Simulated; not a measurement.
The same ligand exchange along the group Mg, Zn, Cd.

Isolated molecules relaxed with PBE0-D4/def2-TZVP; ΔE leaves out vibrations. CCSD(T)/CBS is the MP2 limit (def2-TZVPP, def2-QZVPP) plus CCSD(T) − MP2 in def2-TZVPP, frozen cores. This one scheme is used for every species. Functionals use def2-TZVPP. Elements past krypton have def2 core potentials. For Br, Cd, Mg outer-core shells are correlated without core-valence functions, which leaves a few kJ/mol of doubt a bond. Scalar relativity is left out up to krypton. Each species was taken in one conformer, which may not be the lowest.

```csv
reaction,RPA@PBE/def2-TZVPP (eV),PBE-D4 (eV),LDA (SPW92) (eV)
`[CH3][Mg][NH2]` + HBr → `[CH3][Mg][Br]` + NH₃,-1.54,-1.61,-1.56
`[CH3][Zn][NH2]` + HBr → `[CH3][Zn][Br]` + NH₃,-1.36,-1.42,-1.32
`[CH3][Cd][NH2]` + HBr → `[CH3][Cd][Br]` + NH₃,-1.56,-1.64,-1.55
```

Question: Give the CCSD(T)/CBS values in the same order. (Best estimate.)

Answer: the program gave: -1.65, -1.52, -1.74 eV.

Largest T1 diagnostic: 0.014, for `[CH3][Zn][NH2]`.

Wall times of runs on species here (2 to 8 atoms): PBE-D4/def2-TZVPP single point (8 runs), 0.55 to 3.2 s each; CCSD(T)/def2-TZVPP single point (6 runs), 0.89 to 78 s each. They ran on 2 to 4 threads of various AMD EPYC and Arm Neoverse processors (where recorded). Some hosts were shared, so the times are rough. The program was a development build.
